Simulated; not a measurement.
Q: The mean radii <r> (bohr) of the occupied orbitals of an atom or ion are listed with their occupations. All-electron calculation, Dirac Kohn-Sham, relativistic LDA (MacDonald-Vosko exchange, VWN5 correlation), spin-unpolarised, spherical densities, finite nucleus; Fermi nuclear charge, rms radius of each element as measured or else 0.836 A^(1/3) + 0.57 fm. Program: a radial shooting solver on a logarithmic mesh with Libxc functionals.

orbital  occ.      <r>
1s1/2       2  0.01395
2s1/2       2  0.05778
2p1/2       2  0.04684
2p3/2       4  0.05687
3s1/2       2   0.1503
3p1/2       2   0.1411
3p3/2       4   0.1592
3d3/2       4   0.1373
3d5/2       6   0.1426
4s1/2       2   0.3270
4p1/2       2   0.3252
4p3/2       4   0.3615
4d3/2       4   0.3584
4d5/2       6   0.3694
4f5/2       6   0.3597
4f7/2       8   0.3651
5s1/2       2   0.6840
5p1/2       2   0.7121
5p3/2       4   0.7909
5d3/2       4   0.8883
5d5/2       6   0.9162
6s1/2       2    1.483
6p1/2       2    1.635
6p3/2       4    1.825
5f5/2       1    1.373

Name the element and its charge. Open shells, if any, fill j = l - 1/2 first.

A: Z = 91, protactinium, charge +4: Pa4+ in [Rn] 5f1. The 1s radius gives Z: for a bare nucleus <r> = (2 gamma + 1)/(2Z) with gamma = sqrt(1 - (Z/c)^2), 0.01371 bohr for Z = 91, and screening makes it slightly larger (0.01395 here). The occupations add up to 87, and the charge is Z minus that.

Cost: the run behind this took 0.18 s (wall time) on one thread (processor not recorded).
